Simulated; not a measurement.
Basis-set extrapolation for CH8AlNSSi (PBE0-D4/def2-TZVP geometry, frozen core). Multiplicity 1, RHF reference.

```json
{"": "HF", "def2-TZVPP": "-1025.459613", "def2-QZVPP": "-1025.491437"}
{"": "MP2 correlation", "def2-TZVPP": "-0.777169", "def2-QZVPP": "-0.834783"}
{"": "CCSD(T) correlation", "def2-TZVPP": "-0.877176", "def2-QZVPP": "not run"}
```

Energies in hartree. Use E(X) = E(∞) + A·exp(−7.88·√X) for Hartree–Fock and E(X) = E(∞) + B·X^(−2.97) for correlation, with X = 3 and 4, and add CCSD(T) minus MP2 of the smaller set to the MP2 limit.

What is the CCSD(T) energy at the basis-set limit?

HF limit: -1025.491437 + (-0.031824) × 0.13774 = -1025.49582. MP2 limit: -0.834783 + (-0.057614) × 0.74074 = -0.87746. Higher-order term: -0.877176 − (-0.777169) = -0.10001. Total: -1026.47329 hartree, 358.4 kJ/mol below CCSD(T)/def2-TZVPP.

Wall times of runs on this molecule (13 atoms): PBE0-D4/def2-TZVPP single point, 5.5 s; CCSD(T)/def2-TZVPP single point, 4.8 min. They ran on 4 threads of Arm Neoverse V1. The hosts were shared with other jobs. The program was a development build.
